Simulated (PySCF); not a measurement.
# Structure elucidation problem

The spectra below were simulated for a compound C$_{6}$H$_{14}$O$_{2}$Si.

1H NMR (600 MHz, computed): δ 4.53 (m, 1H), 4.02 (m, 1H), 3.99 (m, 1H), 3.94 (s, 3H), 3.05 (m, 1H), 0.89 (m, 1H), 0.80 (m, 1H), 0.68 (m, 1H), 0.34 (m, 1H), 0.19 (m, 3H).

13C{1H} NMR (computed): δ 109.2 (CH), 64.7 (CH3), 62.0 (CH), 10.3 (CH2), 9.1 (CH2), -11.4 (CH3).

One computed conformer, relativity neglected, gas phase, rapidly exchanging positions averaged. σ from GIAO-PBE0/pcSseg-1; coordinates at the GFN2-xTB level; PySCF.

δ = σ(ref) − σ, references computed at the same level: TMS for 1H, 13C.

Problem. Choose the structure that fits.
A. C[Si@H](C=O)OC(C)(C)C
B. CCC(=O)[SiH2]OC(C)C
C. CO[C@H](OC1CC1)[SiH2]C
D. CC(C)(C)CC(=O)O[SiH3]
E. CO[C@@H]1C[C@@H]([C@@H](C)O)[SiH2]1
F. CO[SiH](OC)C1CCC1

Solution. C. 

1. The formula gives 1 degree of unsaturation (1 ring in the answer).
2. 6 carbon signals for 6 carbons: no two carbons are equivalent.
3. Carbon types of the structure: 2 × CH, 2 × CH2, 2 × CH3, leaving 2 H on heteroatoms.
4. δC 109.2: sp3 carbon bearing two oxygens; 2 electronegative neighbours deshield it.
5. δC 64.7: methyl carbon bonded to O; the inductive effect lowers its shielding.
6. δC 62.0, 10.3, 9.1: three-membered-ring carbon.
7. δH 4.53: hydrogen on an sp3 carbon bearing two oxygens; its carbon carries O, hence the downfield position.
8. δH 3.05, 0.89, 0.80, 0.68, 0.34: hydrogen on a three-membered-ring carbon.

The others: CO[SiH](OC)C1CCC1 would give 4 carbon signals, not 6; CCC(=O)[SiH2]OC(C)C would give 5 carbon signals, not 6; CO[C@@H]1C[C@@H]([C@@H](C)O)[SiH2]1 would give 9 signals for carbon-bound and other non-exchanging H, not 10; C[Si@H](C=O)OC(C)(C)C would give 4 carbon signals, not 6; CC(C)(C)CC(=O)O[SiH3] would give 4 carbon signals, not 6.

Shifts are as computed. Against solution values, carbons near 30 ppm lie about +3 ppm off and those near 130 ppm about +5 ppm. Of 1309 compounds with measured shifts, 239 miss one by over three times the rms of a fit or turn the order of signals round; such compounds aren't used in these exercises. Multiplicities follow the n + 1 count of equivalent neighbours, as no J values were calculated; m marks all less simple cases, F and P coupling included.

Timing: 6 timed runs behind this (PBE0/pcSseg-1 NMR shielding; inputs of 23 atoms) needed 41 to 95 s of wall time each (median 85 s), on one thread of various Arm Neoverse processors. The hosts were shared with other jobs, which can slow a run.
